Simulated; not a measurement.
Reactions of `OB(S)S`.

Isolated molecules relaxed with PBE0-D4/def2-TZVP; ΔE leaves out vibrations. CBS: MP2 limit from def2 TZ/QZ plus the TZ coupled-cluster correction, frozen cores. Small cases extrapolate CCSD(T) itself. Functionals use def2-TZVPP. B3LYP here is the variant with VWN-RPA as its local correlation; programs differ in this. No spin–orbit coupling; open shells (•) take unrestricted orbitals. One conformer a species, not always the lowest.

| reaction | CCSD/CBS(def2) (eV) | MP2/CBS(def2) (eV) | B3LYP-D4 (eV) | PBE-D4 (eV) | CCSD(T)/CBS(def2) (eV) |
| --- | --- | --- | --- | --- | --- |
| `OB(S)S` + H₂ → `OBS` + H₂S | 0.34 | 0.50 | 0.39 | 0.47 | 0.40 |
| `OB(S)S` + `BNC` → `CNBB(O)S` + H₂S | 0.78 | 0.87 | 0.79 | 0.76 | 0.78 |
| `OB(S)S` → `O[B]S`• + `[SH]`• | 4.46 | 4.80 | 4.39 | 4.55 | 4.59 |
| `OB(S)S` + H₂ → `SBS` + H₂O | 0.80 | 0.87 | 0.88 | 0.86 | 0.82 |
| `OB(S)S` + CH₃OH → `COB(O)S` + H₂S | -0.74 | -0.66 | -0.73 | -0.60 | -0.71 |
| `OB(S)S` + `O[SiH3]` → `[SiH3]OB(S)S` + H₂O | -0.07 | -0.09 | -0.07 | -0.02 | -0.08 |
| `OB(S)S` + H₂S → `SB(S)S` + H₂O | 0.52 | 0.40 | 0.55 | 0.45 | 0.48 |
| `OB(S)S` → `S[B]S`• + `[OH]`• | 6.20 | 6.67 | 6.08 | 6.18 | 6.32 |
| `OB(S)S` + `CO[Si]N` → `COB(O)S` + `N[Si]S` | -0.36 | -0.33 | -0.37 | -0.38 | -0.36 |
| `OB(S)S` + `COCOC=O` → `O=COB(O)S` + `COCS` | -0.61 | -0.61 | -0.62 | -0.57 | -0.61 |

Largest T1 diagnostic: 0.017, for `S[B]S`•.

Extrapolated directly: `OB(S)S` → `O[B]S`• + `[SH]`•; `OB(S)S` + CH₃OH → `COB(O)S` + H₂S; `OB(S)S` → `S[B]S`• + `[OH]`•.

Wall-clock times of runs on species here (2 to 13 atoms): PBE0-D4/def2-TZVPP single point (22 runs), 0.05 to 7.5 s each; PBE0-D4/def2-TZVP vibrational analysis (17 runs), 0.15 s to 4.1 min each. They ran on 2 to 4 threads of various AMD EPYC and Arm Neoverse processors (where recorded). Some hosts were shared, so the times are rough. The program was a development build.
